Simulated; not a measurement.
U2+, configuration [Rn] 5f3 7s1 (not the ground configuration). All-electron calculation, Dirac Kohn-Sham, PBE, spin-unpolarised, spherical densities, finite nucleus; open shells fill j = l - 1/2 first; Fermi nuclear charge, rms radius 5.8571 fm. Program: a radial shooting solver on a logarithmic mesh with Libxc functionals.

Spin-orbit splittings of the eigenvalues, e(l+1/2) - e(l-1/2), with zeta = 2 splitting/(2l+1) and mean radii in bohr:

shell  occ.  splitting (eV)  zeta (eV)  <r> j=l-1/2  <r> j=l+1/2
2p        6            3827       2551      0.04577      0.05599
3p        6           881.6      587.7       0.1382       0.1566
3d       10           178.9      71.58       0.1351       0.1405
4p        6           229.8      153.2       0.3183       0.3548
4d       10           42.29      16.91       0.3516       0.3626
4f       14           11.01      3.147       0.3521       0.3575
5p        6           54.27      36.18       0.6951       0.7742
5d       10           8.045      3.218       0.8686       0.8968
5f        3          0.8539     0.2440        1.426        1.465
6p        6           9.006      6.004        1.641        1.865

The run behind this took 0.19 s of wall time on one thread (processor not recorded).
